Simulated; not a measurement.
Nudged elastic band run: C2H6AlNO

Input file:

```yaml
crystal:
  periodic: [false, false, false]
  atoms:
    - { symbol: C, position_ang: [-0.925559, -0.754766, 0.665723] }
    - { symbol: "N", position_ang: [0.023923, 0.023331, -0.108102] }
    - { symbol: Al, position_ang: [1.448729, 0.898853, 0.598273] }
    - { symbol: C, position_ang: [-0.238993, 0.05367, -1.455967] }
    - { symbol: O, position_ang: [-1.181233, -0.513882, -1.980904] }
    - { symbol: H, position_ang: [-0.651571, -0.723931, 1.734738] }
    - { symbol: H, position_ang: [-0.941667, -1.805261, 0.319207] }
    - { symbol: H, position_ang: [-1.95036, -0.359082, 0.534853] }
    - { symbol: H, position_ang: [1.607055, 0.766413, 2.179985] }
    - { symbol: H, position_ang: [2.367834, 1.6942, -0.433623] }
    - { symbol: H, position_ang: [0.507143, 0.663454, -2.033482] }
basis:
  gaussian: { orbitals: "6-31G*" }
hamiltonian:
  xc: lda
neb:
  order_check: false
  images: 5
  f_tol: 0.05
  max_iterations: 60
  initial_path: idpp
  final_atoms:
    - { symbol: C, position_ang: [-0.93386645, -0.74269591, 0.66664103] }
    - { symbol: "N", position_ang: [0.03152462, 0.01374408, -0.10936842] }
    - { symbol: Al, position_ang: [1.33397391, 1.05357737, 0.61034864] }
    - { symbol: C, position_ang: [-0.11386714, -0.11597537, -1.46889394] }
    - { symbol: O, position_ang: [-0.970144, -0.79996398, -2.00207443] }
    - { symbol: H, position_ang: [-0.86521778, -1.82029005, 0.42771982] }
    - { symbol: H, position_ang: [-1.96438699, -0.42559404, 0.42058411] }
    - { symbol: H, position_ang: [-0.7489561, -0.59109278, 1.74415304] }
    - { symbol: H, position_ang: [1.36341481, 1.09300263, 2.20454769] }
    - { symbol: H, position_ang: [2.2894902, 1.80087091, -0.42434888] }
    - { symbol: H, position_ang: [0.64333592, 0.47741615, -2.04860766] }
```

Command:

```bash
$ dft run input.yaml --threads 1 --pin off --max-ram 2048MiB --backend cpu --events-out ev --progress --plain --runs-dir out
```

Output, in part (warnings, iteration lines, the closing report on the highest movable image, with atoms numbered from 0):

```
NEB end point (image 0): max|allowed force component| = 1.290e-2 eV/Å (the criterion of neb.relax_end_points is 1.000e-2)
NEB end point (image 6): max|allowed force component| = 8.025e-4 eV/Å (the criterion of neb.relax_end_points is 1.000e-2)
NEB iter   1: max|band force component| = 7.498e-1 eV/Å  barrier→ = 0.1770 eV  barrier← = 0.1770 eV  Δτ_max = 0.1388 Å  (202 SCF iters)
NEB iter   2: max|band force component| = 4.494e-1 eV/Å  barrier→ = 0.0525 eV  barrier← = 0.0526 eV  CI = image 3  Δτ_max = 0.0622 Å  (159 SCF iters)
NEB iter   3: max|band force component| = 2.756e-1 eV/Å  barrier→ = 0.0400 eV  barrier← = 0.0400 eV  CI = image 3  Δτ_max = 0.0760 Å  (161 SCF iters)
NEB iter   4: max|band force component| = 5.796e-1 eV/Å  barrier→ = 0.0718 eV  barrier← = 0.0719 eV  CI = image 2  Δτ_max = 0.0380 Å  (158 SCF iters)
NEB iter   5: max|band force component| = 2.741e-1 eV/Å  barrier→ = 0.0405 eV  barrier← = 0.0405 eV  CI = image 2  Δτ_max = 0.0311 Å  (159 SCF iters)
NEB iter   6: max|band force component| = 1.664e-1 eV/Å  barrier→ = 0.0384 eV  barrier← = 0.0385 eV  CI = image 3  Δτ_max = 0.0318 Å  (163 SCF iters)
NEB iter   7: max|band force component| = 2.770e-2 eV/Å  barrier→ = 0.0384 eV  barrier← = 0.0384 eV  CI = image 3  Δτ_max = 0.0000 Å  (302 SCF iters)
Total energy: -12229.86513253 eV, -449.4392539201 hartree
Atom 0 at    -0.869186    -0.836079     0.685478 Å, force     0.000493     0.004234    -0.002737 eV/Å
Atom 1 at     0.032098    -0.006924    -0.100560 Å, force    -0.004918    -0.000679     0.001583 eV/Å
Atom 2 at     1.016179     1.364350     0.571772 Å, force     0.002991    -0.000910     0.000201 eV/Å
Atom 3 at     0.109319    -0.317977    -1.440371 Å, force    -0.002216    -0.007339    -0.002619 eV/Å
Atom 4 at    -0.506591    -1.211946    -1.994540 Å, force     0.002250     0.003356     0.001599 eV/Å
Atom 5 at    -0.322235    -1.396709     1.464798 Å, force     0.000098    -0.001927    -0.000951 eV/Å
Atom 6 at    -1.349610    -1.554139    -0.004926 Å, force     0.000472     0.001320     0.000864 eV/Å
Atom 7 at    -1.648032    -0.226377     1.177362 Å, force     0.002020    -0.001146     0.000957 eV/Å
Atom 8 at     0.846784     1.642868     2.132806 Å, force    -0.001223     0.000917    -0.000475 eV/Å
Atom 9 at     1.938730     2.131199    -0.478677 Å, force    -0.000872     0.000580    -0.000194 eV/Å
Atom 10 at     0.817845     0.354734    -1.992442 Å, force     0.000904     0.001595     0.001772 eV/Å
Dipole moment:     0.149547     0.320713     0.477242 e Å
```

The run converged. A vibrational analysis at the climbing image gives one clearly imaginary mode, 101i cm⁻¹: a first-order saddle point.

Final band (atoms are numbered from 1 in the order of the input):

```csv
image,path coordinate (Å),energy (kcal/mol),dihedral H8–C1–N2–Al3 (°)
0,0.00,0.0,121
1,0.61,0.3,100
2,1.21,0.7,79
3,1.82,0.9,58
4,2.38,0.7,38
5,2.95,0.3,19
6,3.51,0.0,0
```

The run took 95 s on 1 thread of Arm Neoverse V1 (shared host), peak memory 0.12 GiB.
